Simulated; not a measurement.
Cartesian coordinates (Å):
```xyz
8

C     -1.4135     0.0055    -0.1012
C     -0.2794    -0.0440     0.6157
C      0.9660     0.0022    -0.0182
N      1.9982     0.0385    -0.5155
H     -1.4146     0.0820    -1.1823
H     -2.3707    -0.0314     0.4056
H     -0.2523    -0.1206     1.6996
H      2.9039     0.0709    -0.9549
```
Charge +2, spin multiplicity 2.

The numbers are results of frozen-core CCSD(T)/cc-pVTZ // r2SCAN-D4/def2-TZVP, not measurements. The geometry is that of the parent before the electron was removed.

HF energy: -169.58385 Ha
MP2 correlation energy: -0.56956 Ha

**Question.** Estimate the CCSD correlation energy, the (T) correction, the total energy and the T1 diagnostic.

**Answer.** 
The CCSD correlation energy comes out as -0.61206 Ha and the (T) correction is -0.02723 Ha. The CCSD(T) total energy is -170.22313 Ha and the T1 diagnostic is 0.033.
